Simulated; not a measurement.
C3H5Br (`C/C=C/Br`), 9 atoms. The species carries charge 0 and has multiplicity 1. Correlated methods include outer-core shells of Br, which these sets cover unevenly. Scalar relativity is left out up to krypton. All runs use 4 threads of an Arm Neoverse V1 on a shared host. Correlated methods freeze the cores.

(1) How many basis functions does each run have, and how long does it take? RHF-CCSD(T)/def2-SVP energy; RKS PBE0-D4/def2-TZVP frequencies; RKS PBE0-D4/def2-TZVP relaxation (6 steps); direct RPA on PBE orbitals/def2-TZVPP energy; RKS ωB97M-V/def2-QZVPP energy; RKS ωB97M-V/def2-TZVPP energy and forces; RKS PBE0-D4/def2-QZVPP energy; RHF-CCSD(T)/def2-TZVPP energy; RKS revPBE-D4/def2-TZVPP energy; RKS B97M-V/def2-TZVPP energy; RKS PBE0-D4/def2-TZVPP energy; RKS PBE0-D4/def2-SVP energy. (Estimate.)

Results:

(1) The program gave: Other jobs shared the machine, so times are rough.

```
                                level                   job  functions  wall time  peak host memory (GiB)
                 RKS PBE0-D4/def2-SVP                energy         99     0.95 s                    0.43
             RKS revPBE-D4/def2-TZVPP                energy        211      1.4 s                    0.23
               RKS PBE0-D4/def2-TZVPP                energy        211      2.2 s                    0.47
direct RPA on PBE orbitals/def2-TZVPP                energy        211      3.5 s                    0.43
                 RHF-CCSD(T)/def2-SVP                energy         99      3.9 s                    0.43
               RKS PBE0-D4/def2-QZVPP                energy        410      5.5 s                     1.3
                RKS B97M-V/def2-TZVPP                energy        211        7 s                    0.31
               RKS ωB97M-V/def2-TZVPP     energy and forces        211        8 s                    0.66
               RKS ωB97M-V/def2-QZVPP                energy        410       14 s                     1.6
                RKS PBE0-D4/def2-TZVP  relaxation (6 steps)        171       17 s                    0.41
               RHF-CCSD(T)/def2-TZVPP                energy        211       84 s                     3.1
                RKS PBE0-D4/def2-TZVP           frequencies        171       90 s                    0.43
```
